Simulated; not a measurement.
`C[Si](O)(Cl)Br` + `[CH3][Ge]([F])([F])[Br]` → `C[Si](C)(O)Cl` + `[F][Ge]([F])([Br])[Br]`  (redistribution)

Isolated molecules relaxed with PBE0-D4/def2-TZVP; ΔE leaves out vibrations. CCSD(T)/CBS is the MP2 limit (def2-TZVPP, def2-QZVPP) plus CCSD(T) − MP2 in def2-TZVPP, frozen cores. DFT in def2-TZVPP. For Br, Ge outer-core shells are correlated without core-valence functions, which leaves a few kJ/mol of doubt a bond. Scalar relativity is left out up to krypton. One conformer a species, not always the lowest.

| level | ΔE (kJ/mol) | difference from CCSD(T)/CBS |
| --- | --- | --- |
| LDA (SPW92) | 37.9 | -4.8 |
| r2SCAN-D4 | 35.5 | -7.2 |
| B97M-V | 32.3 | -10.4 |
| ωB97X-V | 36.3 | -6.4 |
| B2PLYP | 36.0 | -6.7 |
| BLYP | 32.9 | -9.8 |
| PBE0 | 36.3 | -6.4 |
| BHLYP | 35.1 | -7.6 |
| CCSD/def2-SVP | 33.0 | -9.7 |
| HF/def2-QZVPP | 34.3 | -8.4 |
| CCSD(T)/CBS | 42.7 | 0 |

Largest T1 diagnostic among the species: 0.010.

Leaving LDA and LC-ωPBE aside and taking each functional with its dispersion term where it has one, the values, not all of them listed here, spread over 5.9 kJ/mol, from B97M-V to PBE-QIDH. At CCSD(T), def2-SVP lies −10.4 kJ/mol from the extrapolated value and def2-TZVPP −6.2 kJ/mol.

CCSD(T)/CBS has its own doubt, a few kJ/mol and more with outer-core shells, so smaller differences from it don't rank the levels.

Wall-clock times of runs on species here (5 to 12 atoms): LC-wPBE/def2-TZVPP single point, 2.8 s; wB97X-V/def2-TZVPP single point (4 runs), 9 to 17 s each; MP2/def2-QZVPP single point (4 runs), 20 to 43 s each; CCSD(T)/def2-TZVPP single point (4 runs), 3 to 8.4 min each. They ran on 4 threads of various Arm Neoverse processors (where recorded). Some hosts were shared, so the times are rough. The program was a development build.
